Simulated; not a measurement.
Exchange energies: the exact (Fock) value of the Kohn-Sham orbitals and density-functional approximations, in hartree. Species: Po4+ [Hg]; Ac+ [Rn] 7s2; Be [He] 2s2; Yb63+ [He] 2s2 2p3; In+ [Kr] 4d10 5s2. Calculated with a radial shooting solver on a logarithmic mesh with Libxc functionals: non-relativistic Kohn-Sham, exchange-only LDA, spin-polarised, spherical densities, point nucleus. Every spin shell is full or empty, so the densities are truly spherical. Functionals are evaluated on that one density, not self-consistently.

functional      Po4+       Ac+        Be     Yb63+       In+
exact       -371.876  -408.014  -2.62267  -87.5046  -153.389
LDA          -357.97   -393.07   -2.2778   -79.229   -145.94
B88          -372.06   -408.13   -2.6188   -87.236   -153.48
revPBE       -370.87   -406.82   -2.6314   -87.223   -153.00
PW91         -371.98   -408.06   -2.6068   -86.952   -153.43
WC           -369.55   -405.46   -2.5422   -85.520   -152.11
SOGGA        -365.24   -400.82   -2.4782   -83.744   -149.92
B86b         -371.81   -407.85   -2.6206   -87.213   -153.44
EV93         -369.90   -405.65   -2.7512   -89.055   -153.00
revTPSS      -368.49   -404.22   -2.6308   -87.000   -152.03
SCAN         -372.01   -408.02   -2.6182   -87.514   -153.69
MS2          -369.34   -405.14   -2.6389   -87.410   -152.54
Tao-Mo       -368.72   -404.48   -2.6399   -87.230   -152.20
TASK         -365.23   -400.69   -2.5684   -85.303   -149.97

Run times: 5 timed runs behind this needed 0.06 to 0.29 s of wall time each (median 0.2 s), on one thread (processor not recorded).
